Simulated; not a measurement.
`C#C[SiH2]O` + H₂S → `C#C[SiH2]S` + H₂O at 700 K and 1 bar (ligand exchange at the Si–O bond).

Isolated molecules relaxed with PBE0-D4/def2-TZVP; ΔE leaves out vibrations. CCSD(T)/CBS is the MP2 limit (def2-TZVPP, def2-QZVPP) plus CCSD(T) − MP2 in def2-TZVPP, frozen cores. This one scheme is used for every species. Each species was taken in one conformer, which may not be the lowest.

| species | CCSD(T)/CBS energy (Eh) | H − E (kJ/mol) | S (J/(mol·K)) |
| --- | --- | --- | --- |
| `C#C[SiH2]O` | -442.75166 | 195.6 | 404.1 |
| H₂S | -398.97279 | 64.8 | 236.9 |
| `C#C[SiH2]S` | -765.33192 | 186.4 | 423.7 |
| H₂O | -76.37941 | 80.5 | 218.4 |

H − E and S are ideal-gas, rigid-rotor, harmonic terms from PBE0-D4/def2-TZVP, for one conformer and one mirror image of each species. 1 Eh = 2625.50 kJ/mol, R = 8.31446 J/(mol·K).

Q: By hand: ΔE, ΔH, ΔS and ΔG.

A: ΔE = (-765.33192) + (-76.37941) − (-442.75166) − (-398.97279) = 0.01312 Eh = 34.4 kJ/mol. Δ(H − E) = 186.4 + 80.5 − 195.6 − 64.8 = 6.5, so ΔH = 40.9 kJ/mol. ΔS = 423.7 + 218.4 − 404.1 − 236.9 = 1.1 J/(mol·K). ΔG = 40.9 − 700 × (1.1)/1000 = 40.1 kJ/mol.

Q: By hand: the equilibrium constant, and the temperature at which ΔG would vanish if ΔH and ΔS stayed fixed.

A: log₁₀ K = −ΔG/(RT ln 10) = -3.0. ΔG = 0 at ΔH/ΔS = 37182 K, far beyond where these terms or the molecules hold.

The number of gas molecules stays the same, so ΔS is small and ΔH decides. A doubt of 5 kJ/mol in ΔE shifts log₁₀ K by 0.4 here. Other conformers and mirror images would add mixing entropy, several J/(mol·K) or more a flexible species. These are equilibria of isolated gas molecules and say nothing of rates. Largest T1 diagnostic: 0.012 (customary marks: 0.02 for closed shells, 0.045 for open ones).

Wall times of runs on species here (3 to 8 atoms): PBE0-D4/def2-TZVPP single point (4 runs), 0.2 to 3.2 s each; CCSD(T)/def2-QZVPP single point (2 runs), 1.4 to 8 s each; PBE0-D4/def2-TZVP relaxation (4 runs), 0.6 to 22 s each; MP2/def2-QZVPP single point (2 runs), 16 to 24 s each; CCSD(T)/def2-TZVPP single point (4 runs), 0.3 to 66 s each; PBE0-D4/def2-TZVP vibrational analysis (4 runs), 0.8 s to 2 min each. They ran on 2 threads of Arm Neoverse V1 (where recorded). Some hosts were shared, so the times are rough. The program was a development build.
